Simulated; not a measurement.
Trial structure: C2H5FSi2 (intended: SMILES FC1=C([SiH3])[SiH2]1), torsions set: Si5-C3-Si4-H6 = 60 deg.

```xyz
10

F     -1.7470    -2.1282    -0.7807
C     -1.2550    -0.9419    -0.3417
C     -0.0877    -0.1271    -0.0468
Si     1.7476     0.0082    -0.0111
Si    -1.6036     0.6411     0.2522
H      2.1896     0.2715     1.3662
H      2.1723     1.1120    -0.8844
H      2.3387    -1.2515    -0.4859
H     -1.8675     0.7492     1.6946
H     -1.8873     1.6666    -0.7625
```
Charge 0, spin multiplicity 1.

Q: Describe the outcome of relaxing it with B3LYP (VWN5)/def2-TZVP, restricted as run.

A: After 10 energy evaluations the energy has fallen by 24.8 kcal/mol and the intended bonds are there. The end point (Cs): minimum. The set torsions now read 59°.

Final geometry:
```xyz
10

F     -1.2761    -2.0960    -0.7725
C     -1.1290    -0.8538    -0.3098
C     -0.0728    -0.0992    -0.0365
Si     1.7790    -0.1061    -0.0538
Si    -1.7040     0.7336     0.2875
H      2.2741     0.1445     1.3202
H      2.2561     0.9862    -0.9341
H      2.3147    -1.3984    -0.5406
H     -2.2118     0.9176     1.6633
H     -2.2301     1.7716    -0.6238
```

Bonds are judged by distance (1.2 times the sum of covalent radii, 1.32 for bridging hydrogen, 1.5 where pieces are held stiffly; atoms across a flat four-ring of two O, N, S or halogen bridges, and doubly bridged s-block atoms, are not joined).
